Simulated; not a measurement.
Values are calculated unless marked as measured or tabulated.
Question: Rf V, 100 electrons, occupied as [Xe] 4f14 5d10 5f14 6s1.75 6p6 6d0.25 (fractional occupations, a model configuration). Code: a radial shooting solver on a logarithmic mesh with Libxc functionals. Model: Dirac Kohn-Sham, PBE, spin-unpolarised, spherical densities, point nucleus; open shells fill j = l - 1/2 first. Some entries of the table are withheld. Estimate them.

orbital  occ.  eigenvalue (hartree)  <r^2> (bohr^2)
1s1/2       2             -5799.981             (1)
2s1/2       2             -1139.010        0.002595
2p1/2       2                   (2)        0.001733
2p3/2       4                   (3)        0.002888
3s1/2       2             -299.3274         0.01696
3p1/2       2             -282.4690         0.01505
3p3/2       4             -219.4670         0.02106
3d3/2       4             -194.5917         0.01555
3d5/2       6             -182.9284         0.01710
4s1/2       2             -82.61887         0.07693
4p1/2       2             -74.80674             (4)
4p3/2       4             -57.40451             (5)
4d3/2       4             -45.58878             (6)
4d5/2       6             -42.58834             (7)
4f5/2       6                   (8)         0.09259
4f7/2       8                   (9)         0.09595
5s1/2       2             -20.67741          0.3084
5p1/2       2             -17.39582          0.3266
5p3/2       4             -12.73512          0.4351
5d3/2       4              -8.06284            (10)
5d5/2       6              -7.38462            (11)
6s1/2    1.75              -4.28814           1.438
6p1/2       2              -3.26362           1.735
6p3/2       4              -2.47715           2.475
5f5/2       6              -2.14967           1.002
5f7/2       8              -2.03848           1.063
6d3/2    0.25              -1.37341           4.398
7s1/2       0              -1.33697           7.357
6d5/2       0              -1.31093           4.799
7p1/2       0              -1.08139           9.408
7p3/2       0              -0.93422           12.16

Answer: 
(1) 1s1/2 <r^2> (bohr^2): 0.0001798
(2) 2p1/2 eigenvalue (hartree): -1101.399
(3) 2p3/2 eigenvalue (hartree): -836.4146
(4) 4p1/2 <r^2> (bohr^2): 0.07566
(5) 4p3/2 <r^2> (bohr^2): 0.1007
(6) 4d3/2 <r^2> (bohr^2): 0.09712
(7) 4d5/2 <r^2> (bohr^2): 0.1045
(8) 4f5/2 eigenvalue (hartree): -27.02278
(9) 4f7/2 eigenvalue (hartree): -26.17032
(10) 5d3/2 <r^2> (bohr^2): 0.5146
(11) 5d5/2 <r^2> (bohr^2): 0.5576

Time and hardware: the run behind this took 0.32 s on one thread (processor not recorded).
